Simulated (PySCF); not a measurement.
Gas-phase reaction: 3 CH2FCF3 + C4H2 → 3 C2F4 + C4H8 (1-butene)

Method: PySCF energies plus ideal-gas RRHO corrections (1 bar). † marks an energy on the PBE0/def2-TZVP geometry and frequencies; other levels use their own. 6-31G* has spherical d functions here. All species are closed-shell singlets. B3LYP is the form with VWN-RPA correlation.

ωB97M-V/def2-TZVP† gives ΔH°(298 K) = 220 kJ.

Task: What do LDA/def2-TZVP†, B3LYP/6-31G*, B3LYP/def2-TZVP† give?

Result: LDA/def2-TZVP†: 141 kJ; B3LYP/6-31G*: 191 kJ; B3LYP/def2-TZVP†: 204 kJ. For scale, ΔH°(298 K) is 220 kJ at this level, 217 kJ at ωB97X-V/def2-TZVP†, and runs from 106 to 309 kJ over the 19 levels computed.
